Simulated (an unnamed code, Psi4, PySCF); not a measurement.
System: pyrazole, C3H4N2, charge 0, multiplicity 1. SMILES: c1cn[nH]c1
Structure (B3LYP-D3(BJ)/def2-TZVP (unnamed code) minimum search):
```xyz
9

C     -0.7384     0.9406    -0.0018
C     -1.0775    -0.4274     0.0514
N      0.0004    -1.2019     0.0361
N      1.0299    -0.3398    -0.0267
C      0.6375     0.9556    -0.0515
H     -1.3984     1.7901    -0.0037
H     -2.0566    -0.8757     0.0999
H      1.9675    -0.7000    -0.0494
H      1.3452     1.7654    -0.1011
```
Charge 0, spin multiplicity 1.

Quantity: vertical triplet-singlet gap, E(triplet) - E(singlet), in eV. Conventions: UHF or UKS for open shells; non-relativistic; spin-orbit terms left out; each state is the SCF solution reached for its charge and spin; 6-311+G** with 5d; no dispersion term unless named; frozen cores in correlated levels; 6-31G* and kin with 6d, 5d where marked. First-principles rows: single points at B3LYP-D3(BJ) geometries (unnamed code). A UHF reference is markedly spin-contaminated in at least one set, which strains HF and MP2. Levels can end on unlike triplets.

```json
[
 {"level": "HF/6-31G*", "program": "unnamed code", "vertical triplet-singlet gap, E(triplet) - E(singlet) (eV)": "3.57"},
 {"level": "HF/6-311+G**", "program": "unnamed code", "vertical triplet-singlet gap, E(triplet) - E(singlet) (eV)": "3.51"},
 {"level": "PBE/6-31G*", "program": "unnamed code", "vertical triplet-singlet gap, E(triplet) - E(singlet) (eV)": "4.95"},
 {"level": "B3LYP/STO-3G", "program": "unnamed code", "vertical triplet-singlet gap, E(triplet) - E(singlet) (eV)": "5.29"},
 {"level": "B3LYP/6-31G*", "program": "unnamed code", "vertical triplet-singlet gap, E(triplet) - E(singlet) (eV)": "4.82"},
 {"level": "B3LYP/6-311+G**", "program": "unnamed code", "vertical triplet-singlet gap, E(triplet) - E(singlet) (eV)": "4.72"},
 {"level": "M06-2X/6-31G* (5d)", "program": "PySCF", "vertical triplet-singlet gap, E(triplet) - E(singlet) (eV)": "5.10"},
 {"level": "wB97X-D/6-31G*", "program": "Psi4", "vertical triplet-singlet gap, E(triplet) - E(singlet) (eV)": "4.88"},
 {"level": "MP2/6-31G*", "program": "unnamed code", "vertical triplet-singlet gap, E(triplet) - E(singlet) (eV)": "5.84"},
 {"level": "MP2/6-311+G**", "program": "unnamed code", "vertical triplet-singlet gap, E(triplet) - E(singlet) (eV)": "5.74"},
 {"level": "PBE/def2-TZVPD", "program": "unnamed code", "vertical triplet-singlet gap, E(triplet) - E(singlet) (eV)": "4.82"},
 {"level": "B3LYP/def2-TZVPD", "program": "unnamed code", "vertical triplet-singlet gap, E(triplet) - E(singlet) (eV)": "4.70"}
]
```

No value to compare with is used here. The 10 habitual levels span 3.51 (HF/6-311+G**) to 5.84 eV (MP2/6-31G*); PBE/def2-TZVPD gives 4.82.

The levels are drawn from those run, B3LYP/6-31G* more often than the rest, none by its result; left out are runs that failed, that the program found above a lower state of the same kind, or whose <S^2> lies over 0.5 above the pure value.
